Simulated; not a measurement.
**Molecular dynamics of C₂H₈FGa**

input.yaml

```yaml
crystal:
  periodic: [false, false, false]
  atoms:
    - { symbol: Ga, position_ang: [0.070679, 0.076726, 0.108356] }
    - { symbol: H, position_ang: [0.81431, 1.089428, 1.40061] }
    - { symbol: C, position_ang: [0.316288, 0.960709, -1.636746] }
    - { symbol: C, position_ang: [-1.262793, -1.144201, 0.895325] }
    - { symbol: H, position_ang: [1.559763, 0.35329, 1.266385] }
    - { symbol: F, position_ang: [1.974947, -0.613717, 0.73583] }
    - { symbol: H, position_ang: [-0.232605, 1.913646, -1.668091] }
    - { symbol: H, position_ang: [1.380713, 1.176053, -1.800229] }
    - { symbol: H, position_ang: [-0.048093, 0.332408, -2.46122] }
    - { symbol: H, position_ang: [-2.133789, -0.583311, 1.265387] }
    - { symbol: H, position_ang: [-0.820741, -1.688062, 1.740432] }
    - { symbol: H, position_ang: [-1.61868, -1.87297, 0.153959] }
basis:
  gaussian: { orbitals: def2-mTZVP }
hamiltonian:
  xc: pbe
md:
  timestep: 0.5
  n_steps: 200
  ensemble: nve
  temperature: 100.0
  initial_velocities: maxwell_boltzmann
  seed: 11981
```

Launched with:

```bash
$ dft run input.yaml --threads 2 --pin off --max-ram 3072MiB --backend cpu --events-out ev --progress --plain --runs-dir out
```

It starts at the highest image of a converged band, a first-order saddle point between two minima.

Output, in part (one step line in 4, the closing report, with atoms numbered from 0):

```
md step     0: t =     0.00 fs  T =   100.0 K  F+E_penalty+E_count = -57287.03737579 eV  E_kin = 0.129260 eV  conserved = -57286.90811579 eV  (29 SCF iters)
md step     4: t =     2.00 fs  T =    75.8 K  F+E_penalty+E_count = -57287.00562404 eV  E_kin = 0.097996 eV  conserved = -57286.90762833 eV  (32 SCF iters)
md step     8: t =     4.00 fs  T =    65.9 K  F+E_penalty+E_count = -57286.99286103 eV  E_kin = 0.085125 eV  conserved = -57286.90773634 eV  (32 SCF iters)
md step    12: t =     6.00 fs  T =    62.2 K  F+E_penalty+E_count = -57286.98829676 eV  E_kin = 0.080399 eV  conserved = -57286.90789757 eV  (32 SCF iters)
md step    16: t =     8.00 fs  T =    45.4 K  F+E_penalty+E_count = -57286.96610781 eV  E_kin = 0.058628 eV  conserved = -57286.90747980 eV  (34 SCF iters)
md step    20: t =    10.00 fs  T =    66.4 K  F+E_penalty+E_count = -57286.99371524 eV  E_kin = 0.085812 eV  conserved = -57286.90790286 eV  (32 SCF iters)
md step    24: t =    12.00 fs  T =    70.6 K  F+E_penalty+E_count = -57286.99910706 eV  E_kin = 0.091254 eV  conserved = -57286.90785343 eV  (33 SCF iters)
md step    28: t =    14.00 fs  T =    65.1 K  F+E_penalty+E_count = -57286.99171964 eV  E_kin = 0.084203 eV  conserved = -57286.90751642 eV  (33 SCF iters)
md step    32: t =    16.00 fs  T =    92.3 K  F+E_penalty+E_count = -57287.02724970 eV  E_kin = 0.119289 eV  conserved = -57286.90796070 eV  (33 SCF iters)
md step    36: t =    18.00 fs  T =    98.4 K  F+E_penalty+E_count = -57287.03479358 eV  E_kin = 0.127130 eV  conserved = -57286.90766401 eV  (32 SCF iters)
md step    40: t =    20.00 fs  T =   121.2 K  F+E_penalty+E_count = -57287.06427697 eV  E_kin = 0.156664 eV  conserved = -57286.90761253 eV  (32 SCF iters)
md step    44: t =    22.00 fs  T =   172.9 K  F+E_penalty+E_count = -57287.13137205 eV  E_kin = 0.223450 eV  conserved = -57286.90792160 eV  (32 SCF iters)
md step    48: t =    24.00 fs  T =   215.5 K  F+E_penalty+E_count = -57287.18614829 eV  E_kin = 0.278522 eV  conserved = -57286.90762645 eV  (32 SCF iters)
md step    52: t =    26.00 fs  T =   284.4 K  F+E_penalty+E_count = -57287.27541413 eV  E_kin = 0.367631 eV  conserved = -57286.90778287 eV  (32 SCF iters)
md step    56: t =    28.00 fs  T =   358.8 K  F+E_penalty+E_count = -57287.37176466 eV  E_kin = 0.463790 eV  conserved = -57286.90797440 eV  (32 SCF iters)
md step    60: t =    30.00 fs  T =   412.5 K  F+E_penalty+E_count = -57287.44080941 eV  E_kin = 0.533196 eV  conserved = -57286.90761305 eV  (32 SCF iters)
md step    64: t =    32.00 fs  T =   495.9 K  F+E_penalty+E_count = -57287.54900415 eV  E_kin = 0.640948 eV  conserved = -57286.90805646 eV  (33 SCF iters)
md step    68: t =    34.00 fs  T =   551.2 K  F+E_penalty+E_count = -57287.62036773 eV  E_kin = 0.712448 eV  conserved = -57286.90792002 eV  (33 SCF iters)
md step    72: t =    36.00 fs  T =   592.7 K  F+E_penalty+E_count = -57287.67384219 eV  E_kin = 0.766118 eV  conserved = -57286.90772375 eV  (33 SCF iters)
md step    76: t =    38.00 fs  T =   640.9 K  F+E_penalty+E_count = -57287.73661973 eV  E_kin = 0.828405 eV  conserved = -57286.90821442 eV  (32 SCF iters)
md step    80: t =    40.00 fs  T =   641.6 K  F+E_penalty+E_count = -57287.73708116 eV  E_kin = 0.829269 eV  conserved = -57286.90781251 eV  (33 SCF iters)
md step    84: t =    42.00 fs  T =   639.9 K  F+E_penalty+E_count = -57287.73512385 eV  E_kin = 0.827185 eV  conserved = -57286.90793880 eV  (33 SCF iters)
md step    88: t =    44.00 fs  T =   619.8 K  F+E_penalty+E_count = -57287.70925570 eV  E_kin = 0.801142 eV  conserved = -57286.90811329 eV  (33 SCF iters)
md step    92: t =    46.00 fs  T =   562.0 K  F+E_penalty+E_count = -57287.63419197 eV  E_kin = 0.726463 eV  conserved = -57286.90772936 eV  (32 SCF iters)
md step    96: t =    48.00 fs  T =   521.3 K  F+E_penalty+E_count = -57287.58180444 eV  E_kin = 0.673823 eV  conserved = -57286.90798137 eV  (32 SCF iters)
md step   100: t =    50.00 fs  T =   478.1 K  F+E_penalty+E_count = -57287.52568900 eV  E_kin = 0.618001 eV  conserved = -57286.90768849 eV  (33 SCF iters)
md step   104: t =    52.00 fs  T =   466.1 K  F+E_penalty+E_count = -57287.51006071 eV  E_kin = 0.602493 eV  conserved = -57286.90756788 eV  (33 SCF iters)
md step   108: t =    54.00 fs  T =   506.0 K  F+E_penalty+E_count = -57287.56190377 eV  E_kin = 0.654062 eV  conserved = -57286.90784203 eV  (33 SCF iters)
md step   112: t =    56.00 fs  T =   557.2 K  F+E_penalty+E_count = -57287.62810742 eV  E_kin = 0.720226 eV  conserved = -57286.90788112 eV  (33 SCF iters)
md step   116: t =    58.00 fs  T =   618.2 K  F+E_penalty+E_count = -57287.70680496 eV  E_kin = 0.799022 eV  conserved = -57286.90778341 eV  (33 SCF iters)
md step   120: t =    60.00 fs  T =   682.9 K  F+E_penalty+E_count = -57287.79088237 eV  E_kin = 0.882680 eV  conserved = -57286.90820204 eV  (33 SCF iters)
md step   124: t =    62.00 fs  T =   702.7 K  F+E_penalty+E_count = -57287.81597397 eV  E_kin = 0.908276 eV  conserved = -57286.90769751 eV  (33 SCF iters)
md step   128: t =    64.00 fs  T =   727.8 K  F+E_penalty+E_count = -57287.84888934 eV  E_kin = 0.940744 eV  conserved = -57286.90814562 eV  (33 SCF iters)
md step   132: t =    66.00 fs  T =   719.6 K  F+E_penalty+E_count = -57287.83797647 eV  E_kin = 0.930158 eV  conserved = -57286.90781882 eV  (32 SCF iters)
md step   136: t =    68.00 fs  T =   704.9 K  F+E_penalty+E_count = -57287.81902446 eV  E_kin = 0.911130 eV  conserved = -57286.90789408 eV  (33 SCF iters)
md step   140: t =    70.00 fs  T =   685.6 K  F+E_penalty+E_count = -57287.79407182 eV  E_kin = 0.886239 eV  conserved = -57286.90783328 eV  (33 SCF iters)
md step   144: t =    72.00 fs  T =   656.0 K  F+E_penalty+E_count = -57287.75587946 eV  E_kin = 0.847934 eV  conserved = -57286.90794576 eV  (32 SCF iters)
md step   148: t =    74.00 fs  T =   622.0 K  F+E_penalty+E_count = -57287.71163160 eV  E_kin = 0.804029 eV  conserved = -57286.90760308 eV  (34 SCF iters)
md step   152: t =    76.00 fs  T =   611.9 K  F+E_penalty+E_count = -57287.69904198 eV  E_kin = 0.790957 eV  conserved = -57286.90808499 eV  (32 SCF iters)
md step   156: t =    78.00 fs  T =   583.3 K  F+E_penalty+E_count = -57287.66138038 eV  E_kin = 0.753931 eV  conserved = -57286.90744973 eV  (32 SCF iters)
md step   160: t =    80.00 fs  T =   593.4 K  F+E_penalty+E_count = -57287.67509049 eV  E_kin = 0.767037 eV  conserved = -57286.90805315 eV  (33 SCF iters)
md step   164: t =    82.00 fs  T =   589.1 K  F+E_penalty+E_count = -57287.66915255 eV  E_kin = 0.761500 eV  conserved = -57286.90765255 eV  (32 SCF iters)
md step   168: t =    84.00 fs  T =   603.3 K  F+E_penalty+E_count = -57287.68766694 eV  E_kin = 0.779814 eV  conserved = -57286.90785268 eV  (32 SCF iters)
md step   172: t =    86.00 fs  T =   628.5 K  F+E_penalty+E_count = -57287.72010102 eV  E_kin = 0.812361 eV  conserved = -57286.90773991 eV  (32 SCF iters)
md step   176: t =    88.00 fs  T =   658.8 K  F+E_penalty+E_count = -57287.75940596 eV  E_kin = 0.851547 eV  conserved = -57286.90785884 eV  (32 SCF iters)
md step   180: t =    90.00 fs  T =   696.0 K  F+E_penalty+E_count = -57287.80725739 eV  E_kin = 0.899620 eV  conserved = -57286.90763785 eV  (32 SCF iters)
md step   184: t =    92.00 fs  T =   751.8 K  F+E_penalty+E_count = -57287.87999885 eV  E_kin = 0.971822 eV  conserved = -57286.90817639 eV  (32 SCF iters)
md step   188: t =    94.00 fs  T =   774.2 K  F+E_penalty+E_count = -57287.90841784 eV  E_kin = 1.000787 eV  conserved = -57286.90763119 eV  (32 SCF iters)
md step   192: t =    96.00 fs  T =   810.5 K  F+E_penalty+E_count = -57287.95576157 eV  E_kin = 1.047637 eV  conserved = -57286.90812495 eV  (32 SCF iters)
md step   196: t =    98.00 fs  T =   807.7 K  F+E_penalty+E_count = -57287.95201316 eV  E_kin = 1.044077 eV  conserved = -57286.90793656 eV  (32 SCF iters)
md step   200: t =   100.00 fs  T =   780.2 K  F+E_penalty+E_count = -57287.91639382 eV  E_kin = 1.008466 eV  conserved = -57286.90792830 eV  (50 SCF iters)
Total energy: -57287.91645357 eV, -2105.2920985243 hartree
Atom 0 at     0.181603    -0.149886    -0.002717 Å, force    -1.090149     0.493454    -0.432405 eV/Å
Atom 1 at     0.148621     4.855614     4.298732 Å, force    -0.346045    -0.111603     0.138476 eV/Å
Atom 2 at     0.256627     1.257521    -1.453885 Å, force     0.465931    -0.107260     0.783471 eV/Å
Atom 3 at    -1.347861    -0.865151     1.096554 Å, force    -0.581633     0.413090    -0.891273 eV/Å
Atom 4 at     0.806071     5.068585     4.035929 Å, force     0.345918     0.111320    -0.138678 eV/Å
Atom 5 at     1.767410    -0.720497     0.515225 Å, force     0.712565    -0.305612     0.227413 eV/Å
Atom 6 at    -0.673820     1.829035    -1.438964 Å, force    -0.147571     0.115450    -0.144529 eV/Å
Atom 7 at     1.105126     1.938251    -1.233461 Å, force    -0.269450    -0.161829     0.021563 eV/Å
Atom 8 at     0.442776     0.857035    -2.450472 Å, force    -0.110960    -0.222543    -0.219955 eV/Å
Atom 9 at    -2.234452    -0.177469     1.057769 Å, force     0.619481    -0.335582     0.054651 eV/Å
Atom 10 at    -1.015416    -0.968584     2.116156 Å, force     0.188936    -0.008456     0.707933 eV/Å
Atom 11 at    -1.714514    -1.856565     0.775611 Å, force     0.212977     0.119571    -0.106669 eV/Å
Dipole moment:    -0.479388     0.159744    -0.157195 e Å
```

All steps were run. The conserved energy stayed within 0.061 meV per atom of its start (net change 0.016 meV per atom), so the integration is sound. The system heated up, since it started high on the potential surface and ran downhill. A run of 0.1 ps of so small a system gives no equilibrium averages. The orbitals stay closed-shell, which can raise the energy where a bond breaks towards radicals; this wasn't checked here.

The step under study would form Ga1–F6, H2–H5 and break Ga1–H2, H5–F6. These pairs go: Ga1–F6 2.12 → 1.76 Å, H2–H5 1.06 → 0.74 Å, Ga1–H2 1.80 → 6.60 Å, H5–F6 1.18 → 6.84 Å. In the last frame they stand as after the step (other bonds may differ from the relaxed reactants and products). Also parted: Ga1–H5 1.91 → 6.63 Å. It ends as C2H6FGa + H2. Pairs count as bonded within 1.25 times the sum of covalent radii (0.12 Å more for H–H).

Last frame:

```xyz
12
Properties=species:S:1:pos:R:3
Ga 0.182 -0.150 -0.003
H 0.149 4.856 4.299
C 0.257 1.258 -1.454
C -1.348 -0.865 1.097
H 0.806 5.069 4.036
F 1.767 -0.721 0.515
H -0.674 1.829 -1.439
H 1.105 1.938 -1.234
H 0.443 0.857 -2.450
H -2.235 -0.177 1.058
H -1.015 -0.969 2.116
H -1.714 -1.857 0.776
```

Run time: 7.9 min on 2 threads of Arm Neoverse V1 (shared host), peak memory 0.16 GiB.
